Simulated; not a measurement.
The numbers below are computed, except where a source is named.
Species: neutral darmstadtium. Configuration: [Rn] 5f14 6d9 7s1 (a chosen configuration; the ground configuration is not known). Level of theory: non-relativistic Kohn-Sham, Wu-Cohen GGA, spin-polarised, spherical densities, point nucleus; open shells are filled with parallel spins first (spin-orbit coupling, left out, can overturn this in heavy ions); relativity is left out, which matters for an element this heavy (a radial shooting solver on a logarithmic mesh with Libxc functionals).

Unscreened Slater integrals over Kohn-Sham orbitals (hartree). They are taken over the spin-up orbitals.

integral,value
"F0(7s,7s)",0.24835
"F0(7s,6d)",0.30246
"G2(7s,6d)",0.055371
"F0(7s,6p)",0.31393
"G1(7s,6p)",0.015760
"F0(7s,6s)",0.31608
"G0(7s,6s)",0.0096174
"F0(6d,6d)",0.48898
"F2(6d,6d)",0.25501
"F4(6d,6d)",0.16903
"F0(6d,6p)",0.55935
"F2(6d,6p)",0.28033
"G1(6d,6p)",0.33489
"G3(6d,6p)",0.20893
"F0(6d,6s)",0.57457
"G2(6d,6s)",0.23593
"F0(6p,6p)",0.67467
"F2(6p,6p)",0.36999
"F0(6p,6s)",0.70377
"G1(6p,6s)",0.48901
"F0(6s,6s)",0.73797

Derived for the open shells (J is the average intra-shell exchange parameter used in DFT+U). 6d: Racah B = F2/49 - 5 F4/441 = 0.003288 hartree, C = 35 F4/441 = 0.01342 hartree, C/B = 4.08, F4/F2 = 0.663, J = (F2 + F4)/14 = 0.03029 hartree.

Timing: the run behind this took 0.3 s of wall time on one thread (processor not recorded).
